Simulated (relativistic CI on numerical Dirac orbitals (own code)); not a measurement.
Rg⁹⁶⁺: q coefficients and field-shift factors

Calculated at this level of theory: Dirac-Coulomb-Breit CI, orbitals from a KLI potential per configuration, derivatives by finite differences, unscaled Slater integrals, QED left out (own radial code, finite nucleus).

Configuration list (outside the closed core [Ne]): 3s2 3p3, 3s2 3p2 3d, 3s 3p4, 3s2 3p 3d2, 3p5, 3s 3p3 3d, 3p3 3d2, 3s 3p2 3d2. Levels of other configurations are missing.

With x = (α/α₀)² − 1 an excitation energy changes as ω = ω₀ + qx; K = 2q/ω₀ is the relative enhancement. Terms are leading LS components, so labels can repeat. The field-shift factor is F = δν/δ⟨r²⟩ for the transition from the lowest level.

Lowest level 3s2 3p3 2P°_3/2.

| Level | ω₀ (cm⁻¹) | q (cm⁻¹) | K | F (GHz/fm²) |
| --- | --- | --- | --- | --- |
| 3s2 3p2 3d 2D_3/2 | 3196677 | 392000 | 0.245 | 858 |
| 3s2 3p2 3d 2D_5/2 | 7592064 | 4.855e+06 | 1.28 | 1900 |
| 3s2 3p3 4S°_3/2 | 22683961 | 4.004e+07 | 3.53 | -70300 |
| 3s2 3p3 2D°_5/2 | 22813712 | 3.997e+07 | 3.5 | -70400 |
| 3s2 3p3 2P°_1/2 | 23039267 | 4.003e+07 | 3.47 | -70400 |
| 3s 3p4 4P_5/2 | 25543596 | 4.042e+07 | 3.16 | -295000 |
| 3s2 3p2 3d 4F_3/2 | 25739038 | 4.037e+07 | 3.14 | -128000 |
| 3s2 3p2 3d 4F_5/2 | 25799808 | 4.031e+07 | 3.13 | -84100 |
| 3s2 3p2 3d 4D_1/2 | 25837718 | 4.036e+07 | 3.12 | -93100 |
| 3s2 3p2 3d 2D_3/2 | 25935424 | 4.035e+07 | 3.11 | -153000 |
| 3s2 3p2 3d 2G_7/2 | 25938415 | 4.026e+07 | 3.1 | -69100 |
| 3s 3p4 2S_1/2 | 25947620 | 4.044e+07 | 3.12 | -230000 |
| 3s2 3p2 3d 2D_5/2 | 26442909 | 4.052e+07 | 3.06 | -84500 |

At this charge energies of transitions that change n are usually good to better than 1 %, and those within a shell (Δn = 0) to a few per cent.
